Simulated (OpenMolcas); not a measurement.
Cm5+: moving or changing the point charges

Cm5+ among 8 point charges of -1.5 e arranged as a square antiprism (D4d), 2.21 Å from the ion, with a polar angle of 63.6° against the regular 57.3°.

| Quantity | Value |
| --- | --- |
| Program | OpenMolcas 26.06 |
| Method | CASSCF |
| Basis | ANO-RCC-VDZP [8s7p5d3f1g] |
| Scalar Hamiltonian | DKH2, point nucleus |
| Active space | 5 electrons in 7 orbitals (5f) |
| State averaging | 2S+1 = 6 odd, 21 roots; 2S+1 = 4 odd, 130 roots kept (CI in the orbitals of an earlier block, 108 in the spin-orbit step); 2S+1 = 2 odd, 150 roots kept (CI in the orbitals of an earlier block, 41 in the spin-orbit step) |
| Spin-orbit coupling | state interaction with AMFI integrals over the reference wave functions |

Runs around this geometry, states. Energies in cm-1 above the lowest state or level, χT in cm3 K/mol.

```json
{"R (Å)": "2.21", "q (e)": "-0.75", "Ground state": "2S+1 = 6", "First state of that spin": "878.0", "First gap with spin-orbit (degeneracies)": "943.7 (2, 2)", "Width of lowest J": "1378", "χT at 300 K": "0.135"}
{"R (Å)": "2.21", "q (e)": "-1.5", "Ground state": "2S+1 = 6", "First state of that spin": "1732", "First gap with spin-orbit (degeneracies)": "1882 (2, 2)", "Width of lowest J": "2754", "χT at 300 K": "0.110"}
{"R (Å)": "2.38", "q (e)": "-1.5", "Ground state": "2S+1 = 6", "First state of that spin": "1337", "First gap with spin-orbit (degeneracies)": "1495 (2, 2)", "Width of lowest J": "2206", "χT at 300 K": "0.118"}
{"R (Å)": "2.52", "q (e)": "-1.5", "Ground state": "2S+1 = 6", "First state of that spin": "1099", "First gap with spin-orbit (degeneracies)": "1255 (2, 2)", "Width of lowest J": "1859", "χT at 300 K": "0.124"}
```

Taking the width of the lowest J multiplet as R^-n, n = -ln(1859 / 2754) / ln(2.52 / 2.21) = 3.0 between the shortest and longest distance.

Scaling the charges by -0.75 / -1.5 = 0.50 scales the width of the lowest J multiplet by 1378 / 2754 = 0.50; with fixed orbitals a first-order splitting would follow the charge.

High states are left out of the spin-orbit mixing, so the order of close 5f levels may be wrong. This is an electrostatic model: the charges have no orbitals. An unlabelled pair can be two single states that coincide in this model. A group larger than the point group allows holds several states that coincide in this model. No measured value stands beside these numbers.

A state without a sure symmetry label is named by its multiplicity alone.

Timing: 4 timed runs behind this took 77 s to 1.9 min of wall time each, on one thread of various Arm Neoverse and Intel Xeon processors (where recorded). Launch command: `OMP_NUM_THREADS=1 MOLCAS_MEM=2252 MOLCAS_PROJECT=a pymolcas a.inp > a.log`. Some hosts were shared with other jobs, which can slow a run.
